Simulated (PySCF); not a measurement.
C$_{2}$H$_{3}$, charge +1, singlet, geometry from GFN2-xTB (a state made from the parent by changing its charge). Base run: SVWN5/STO-3G (PySCF).

PySCF was given this input:
```python
from pyscf import gto, scf, dft

mol = gto.Mole()
mol.atom = '''
    C     0.67175105   -0.09177650    0.01549365
    C    -0.55011152    0.07515777   -0.01268809
    H     1.73358218   -0.23684682    0.03998434
    H    -1.11487650    1.01897035   -0.05483287
    H    -1.34854289   -0.68241113   -0.00198485
'''
mol.basis = 'sto-3g'
mol.charge = 1
mol.verbose = 4
mol.build()

mf = dft.RKS(mol)
mf.xc = 'lda,vwn'
mf.kernel()
mf.analyze()
```

Each row names what was changed in the base input (with any setting that the change needs).

```tsv
change	ΔE vs base (mEh)	grid points	electrons on the grid
base	0.000	57664	14.00000
grids.atom_grid = (150, 974)	0.001	405784	14.00000
grids.prune = dft.gen_grid.treutler_prune	0.000	49528	14.00000
grids.atom_grid = (30, 110)	-0.008	12312	14.00010
grids.level = 5	0.001	156576	14.00000
grids.level = 4	0.001	104344	14.00000
grids.prune = dft.gen_grid.sg1_prune	0.003	25584	13.99999
grids.level = 0	-13.680	4032	13.99867
grids.prune = off	0.000	90600	14.00000
grids.radi_method = mura_knowles	0.000	54856	14.00000
grids.atom_grid = (99, 590)	0.001	162320	14.00000
```
